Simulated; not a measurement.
Reaction (formal exchange of groups at a B–O bond): `[SiH3]BO[SiH3]` + `[F][ZnH]` → `[F][Zn][BH][SiH3]` + `O[SiH3]`

Isolated molecules relaxed with PBE0-D4/def2-TZVP; ΔE leaves out vibrations. CCSD(T)/CBS is the MP2 limit (def2-TZVPP, def2-QZVPP) plus CCSD(T) − MP2 in def2-TZVPP, frozen cores. DFT in def2-TZVPP. Scalar relativity is left out up to krypton. One conformer a species, not always the lowest.

Task: Is it downhill or uphill in electronic energy at CCSD(T)/CBS, and by how much? (Estimate.)

Result: The calculation gave: Uphill: ΔE = +1.41 eV.

Task: What do these levels give: PBE-D4, r2SCANh-D4, ωB97X-V, PBE, PBE0, BHLYP, CAM-B3LYP, CCSD(T)/def2-SVP, SCS-MP2/def2-TZVPP, CCSD/def2-TZVPP, HF/def2-QZVPP, HF/CBS(def2)? (Best estimate.)

Result: the program gave: PBE-D4 1.37, r2SCANh-D4 1.44, ωB97X-V 1.46, PBE 1.34, PBE0 1.38, BHLYP 1.52, CAM-B3LYP 1.53, CCSD(T)/def2-SVP 1.63, SCS-MP2/def2-TZVPP 1.50, CCSD/def2-TZVPP 1.47, HF/def2-QZVPP 1.60, HF/CBS(def2) 1.60 eV.

Largest T1 diagnostic among the species: 0.018.

In def2-TZVPP, CCSD(T) changes the Hartree–Fock value by −0.12 eV (the triples alone add −0.00 eV) and MP2 by −0.12 eV. From BLYP to BHLYP (50 % exact exchange), in def2-TZVPP and without D4, ΔE moves by +0.10 eV.

Wall times of runs on species here (3 to 11 atoms): PBE-D4/def2-TZVPP single point (4 runs), 0.86 to 3.9 s each on 2 to 4 threads; CCSD(T)/def2-TZVPP single point (2 runs), 5.5 s to 9.7 min each on 2 threads. They ran on various AMD EPYC and Arm Neoverse processors (where recorded). Some hosts were shared, so the times are rough. The program was a development build.
